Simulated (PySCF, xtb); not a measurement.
Al(H)(Cl)2(HOMe) (CH5AlCl2O), SMILES CO.[Cl][AlH][Cl] (of its parts, which are bonded in the computed structure), neutral, multiplicity 1.

Harmonic wavenumbers (cm⁻¹) from GFN2-xTB (xtb) at its own minimum, in rising order: 32, 76, 109, 122, 170, 188, 318, 408, 443, 565, 586, 630, 1015, 1040, 1130, 1250, 1401, 1458, 1460, 1846, 3000, 3001, 3052, 3479.

Problem. What does PBE-D3(BJ)/def2-SVP (PySCF) give at its own minimum? (The exact figures need the calculation; the answer reports its results.)

Solution. 63, 107, 122, 141, 212, 246, 413, 437, 524, 561, 611, 654, 1009, 1063, 1133, 1287, 1411, 1416, 1426, 1937, 2990, 3097, 3120, 3565. Paired by order, the mean absolute difference is 40 cm⁻¹ and the zero-point energies are 38.3 and 39.4 kcal/mol.
